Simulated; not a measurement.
# Which isomer of C2H6ClSi+ gives these data?

These gas-phase data were calculated for one isomer of C2H6ClSi+ at B3LYP-D3(BJ)/def2-SVP (harmonic, unscaled wavenumbers; equilibrium rotational constants with average atomic masses):

* rotational constants: 18.85, 1.809, 1.707 GHz
* all wavenumbers above 1500 cm⁻¹: 3151, 3143, 3070, 3053, 2975, 2303

Candidates:

(1) `C[Si+](C)Cl`, a singlet
(2) `CC[SiH+]Cl`, a singlet

**Question.** Which candidate do the data belong to?

**Answer.** Candidate (2). The band at 2303 cm⁻¹ lies where the Si–H stretch is expected; (1) has no mode between 2000 and 2380 cm⁻¹.

The same quantities for all candidates:

```tsv
	rotational constants (GHz)	wavenumbers above 1500 cm⁻¹	E above the lowest, B3LYP-D3(BJ)/def2-SVP (kcal/mol)
(1)	5.611, 3.364, 2.16	3155, 3154, 3103, 3102, 3014, 3010	0.0
(2)	18.85, 1.809, 1.707	3151, 3143, 3070, 3053, 2975, 2303	21.4
```

Each candidate is one conformer. Programs: an electronic-structure code.

Time and hardware: 4 timed runs behind this (inputs of 10 atoms) took 70 to 91 s of wall time each, on 2 threads of Arm Neoverse V1. The hosts were shared, and the program was a development build.
